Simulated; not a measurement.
Reaction (formal hydrolysis of a B–S bond): `[SiH3]SB1BC1` + H₂O → `OB1BC1` + `[SiH3]S`

Isolated molecules relaxed with PBE0-D4/def2-TZVP; ΔE leaves out vibrations. CCSD(T)/CBS adds triple-zeta CCSD(T) − MP2 to the extrapolated MP2 energy (def2 sets, frozen cores). This one scheme is used for every species. Functionals use def2-TZVPP. One conformer a species, not always the lowest.

`[SiH3]SB1BC1`:

Cartesian coordinates in Å:
```
Si -1.447 0.867 -1.188
S -1.607 0.440 0.914
B -0.074 -0.416 1.148
B 1.158 -1.203 1.676
C 1.402 -0.397 0.440
H -1.260 -0.387 -1.956
H -2.705 1.542 -1.587
H -0.292 1.771 -1.426
H 1.664 -2.199 2.063
H 2.061 -0.673 -0.381
H 1.101 0.655 0.297
```

H₂O:

```xyz
3

O     0.364    0.096    0.100
H    -0.376   -0.077    0.686
H     0.012   -0.019   -0.786
```

`OB1BC1`:

Cartesian coordinates in Å:
```
O 0.855 0.971 1.350
B 0.532 0.086 0.399
B 0.177 -1.013 -0.614
C -0.843 0.071 -0.549
H 1.496 0.629 1.979
H 0.431 -1.743 -1.509
H -1.483 0.346 -1.385
H -1.165 0.652 0.328
```

`[SiH3]S`:

Cartesian coordinates in Å:
```
Si -0.499 0.170 0.010
S 1.424 -0.326 0.798
H -0.411 1.239 -1.017
H -1.275 0.653 1.177
H -1.167 -1.014 -0.587
H 1.929 -0.723 -0.382
```

```
             level  ΔE (kJ/mol)  difference from CCSD(T)/CBS
         r2SCAN-D4        -49.1                         -6.8
           PBE0-D4        -43.6                         -1.3
           ωB97X-V        -51.5                         -9.2
               PBE        -50.2                         -7.9
            revPBE        -50.8                         -8.5
              BLYP        -64.2                        -21.9
            r2SCAN        -51.2                         -8.9
              PBE0        -50.1                         -7.8
             BHLYP        -63.8                        -21.5
           LC-ωPBE        -53.1                        -10.8
       HF/def2-SVP        -78.8                        -36.5
     CCSD/def2-SVP        -68.5                        -26.2
     HF/def2-TZVPP        -68.2                        -25.9
   CCSD/def2-TZVPP        -50.9                         -8.6
SCS-MP2/def2-QZVPP        -45.0                         -2.7
    CCSD/CBS(def2)        -46.4                         -4.1
       CCSD(T)/CBS        -42.3                            0
```

Largest T1 diagnostic among the species: 0.014.

At CCSD(T), def2-SVP lies −24.2 kJ/mol from the extrapolated value and def2-TZVPP −4.5 kJ/mol. In def2-TZVPP, CCSD(T) changes the Hartree–Fock value by +21.4 kJ/mol (the triples alone add +4.1 kJ/mol) and MP2 changes it by +27.5 kJ/mol. The D4 term adds +11.7 kJ/mol with B3LYP and +6.6 kJ/mol with PBE0; it sums over pairs of atoms, weighted by their polarisabilities, and B3LYP, whose exchange is more repulsive, gets the larger term.

B3LYP here is the variant with VWN-RPA as its local correlation; programs differ in this.

CCSD(T)/CBS has its own doubt, a few kJ/mol and more with outer-core shells, so smaller differences from it don't rank the levels.

Wall-clock times of runs on species here (3 to 11 atoms): CCSD(T)/def2-SVP single point (4 runs), 0.15 to 3.3 s each; PBE0-D4/def2-TZVPP single point (4 runs), 0.2 to 3.1 s each; r2SCAN-D4/def2-TZVPP single point (4 runs), 0.45 to 4.2 s each; wB97X-V/def2-TZVPP single point (4 runs), 0.5 to 8.5 s each; PBE0-D4/def2-TZVP relaxation (4 runs), 0.8 to 38 s each; PBE0-D4/def2-TZVP vibrational analysis (4 runs), 0.8 s to 2.1 min each. They ran on 2 to 4 threads of Arm Neoverse V2 (where recorded). Some hosts were shared with other jobs. The program was a development build.
